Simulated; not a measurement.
Values are calculated unless marked as measured or tabulated.
Lr4+, configuration [Rn] 5f13 (the NIST ground configuration).

Level of theory: scalar-relativistic Kohn-Sham, BLYP, spin-polarised, spherical densities, point nucleus; open shells are filled with parallel spins first (spin-orbit coupling, left out, can overturn this in heavy ions) (a radial shooting solver on a logarithmic mesh with Libxc functionals).

Energy parts (eV):
part                       energy
total                 -1021720.02
kinetic                1280352.78
electron-nucleus      -2655093.13
Hartree                 368877.53
exchange-correlation    -15857.20

Orbitals (lengths in bohr, moments of r in powers of bohr; <r^-3> diverges for s and p1/2):
| orbital | occ. | eigenvalue (eV) | <r^-3> |
|---|---|---|---|
| 1s up | 1 | -154407.5 | - |
| 1s down | 1 | -154407.5 | - |
| 2s up | 1 | -30247.50 | - |
| 2s down | 1 | -30247.49 | - |
| 2p up | 3 | -23874.23 | 78280 |
| 2p down | 3 | -23874.23 | 78280 |
| 3s up | 1 | -7932.906 | - |
| 3s down | 1 | -7932.734 | - |
| 3p up | 3 | -6210.525 | 19880 |
| 3p down | 3 | -6210.338 | 19880 |
| 3d up | 5 | -4992.291 | 1956 |
| 3d down | 5 | -4992.141 | 1956 |
| 4s up | 1 | -2180.837 | - |
| 4s down | 1 | -2180.725 | - |
| 4p up | 3 | -1622.252 | 5543 |
| 4p down | 3 | -1622.161 | 5542 |
| 4d up | 5 | -1157.986 | 507.6 |
| 4d down | 5 | -1157.884 | 507.6 |
| 4f up | 7 | -697.6592 | 117.9 |
| 4f down | 7 | -697.4946 | 117.9 |
| 5s up | 1 | -544.8376 | - |
| 5s down | 1 | -544.3451 | - |
| 5p up | 3 | -364.1889 | 1471 |
| 5p down | 3 | -363.5704 | 1472 |
| 5d up | 5 | -202.6292 | 114.4 |
| 5d down | 5 | -201.9433 | 114.5 |
| 5f up | 7 | -55.1875 | 15.53 |
| 5f down | 6 | -54.5464 | 15.48 |
| 6s up | 1 | -113.7162 | - |
| 6s down | 1 | -113.1903 | - |
| 6p up | 3 | -70.5337 | 240.3 |
| 6p down | 3 | -70.1805 | 238.6 |

The highest occupied level is 5f down at -54.546 eV. For comparison, the ionisation energy in NIST's Atomic Spectra Database is 56 eV (theoretical). In exact Kohn-Sham theory the highest level is minus the ionisation energy, but local and semilocal functionals leave it too shallow, through self-interaction and a potential that decays too fast; potentials with the right tail come closer.

Cost: the run behind this took 0.44 s of wall time on one thread of AMD EPYC 7R43. The host was shared with other jobs, which can slow a run.
